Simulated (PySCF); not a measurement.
# Ions at one geometry of [Lu(mal)]2+

PySCF 2.14.0, RKS PBE0, Lu def2-SVP with ECP28, O def2-SVP, C def2-SVP, H def2-SVP; non-relativistic Hamiltonian with scalar-relativistic core potentials where named; density fitting; no spin-orbit coupling; singlets restricted, open shells unrestricted. The geometry is relaxed for charge +2, singlet, vacuum:

```xyz
9

Lu    0.0000    0.0000   -0.4271
O     1.2885    0.0000    1.0597
O    -1.2885    0.0000    1.0597
C     1.2160    0.0000    2.3645
C    -1.2160    0.0000    2.3645
C     0.0000    0.0000    3.0425
H     2.1793    0.0000    2.8965
H    -2.1793    0.0000    2.8965
H     0.0000    0.0000    4.1355
```

Energies count from the relaxed state; an electron taken off or put on is at rest in vacuum. Charges and spins are Mulliken's.

```json
{"state": "charge +2, singlet, vacuum", "energy (eV)": "0.00", "spin squared": "0.00", "charge on Lu1 (e)": "1.88", "spin on Lu1 (e)": "0.00", "dipole about the centre of mass (D)": "0.79"}
{"state": "charge +3, doublet, vacuum", "energy (eV)": "19.37", "spin squared": "0.76", "charge on Lu1 (e)": "2.13", "spin on Lu1 (e)": "0.02", "dipole about the centre of mass (D)": "8.69"}
```

Question: What does the state charge +1, doublet, vacuum give?

Answer: energy (eV) -11.01, spin squared 0.75, charge on Lu1 (e) 1.10, spin on Lu1 (e) 1.01, dipole about the centre of mass (D) 2.41.

With an electron taken off (doublet) the charges change, summed by element, by Lu +0.25 e, O +0.14 e, C +0.37 e, H +0.24 e. The vertical ionisation energy is 19.37 eV, against −ε(HOMO) = 17.22 eV of the relaxed state. The level lies 2.2 eV too high, as is usual for semilocal functionals and global hybrids, which keep a self-interaction error.

With an electron put on (doublet) the charges change, summed by element, by Lu -0.78 e, O +0.01 e, C -0.08 e, H -0.16 e. The vertical electron affinity is 11.01 eV, against −ε(LUMO) = 12.71 eV of the relaxed state.

Open shells may have lower solutions than those found.

Timing: 4 timed runs behind this (inputs of 9 atoms) needed 14 s to 2.5 min of wall time each, on 4 threads of Intel Xeon at 2.5 GHz (Skylake/Cascade Lake). The hosts were shared with other jobs.
